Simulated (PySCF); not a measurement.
Computed with delta-SCF UKS SCAN, pcX-2 on the ionised atom, pcseg-1 elsewhere, spin-free X2C in PySCF 2.14.0. Geometries: PBE0-D3(BJ)/def2-SVP; isolated species, one conformer each. Values against the vacuum level.

Question: Rank by computed C 1s binding energy, lowest first.
A. C4 in `[BH2:1][C@@H:2]1[CH2:3][C:4]1=[CH2:5]`
B. C3 in `[SiH3:1][S:2][CH:3]1[CH2:4][CH2:5]1`
C. C5 in `[SiH3:1][SiH2:2][SiH2:3][CH:4]1[CH2:5][CH2:6]1`
D. C5 in `[BH2:1]/[CH:2]=[CH:3]\[CH:4]=[CH2:5]`

Answer: D (290.38 eV), C (290.64 eV), A (290.95 eV), B (291.30 eV).

From the lowest up, the atoms are bonded to: C (double bond) and 2 H (290.38); 2 C and 2 H (290.64); C (double bond) and 2 C (290.95); S, 2 C and H (291.30).

1 of these hole states is spin-contaminated (⟨S²⟩ 0.85, against 0.75; counted from 0.85) and less certain.

Time and hardware: 4 timed runs behind this (inputs of 12 to 18 atoms) needed 27 to 89 s of wall time each, on one thread of AMD EPYC 7R43 or Arm Neoverse V2 (where recorded). Some hosts were shared, so the times are rough.
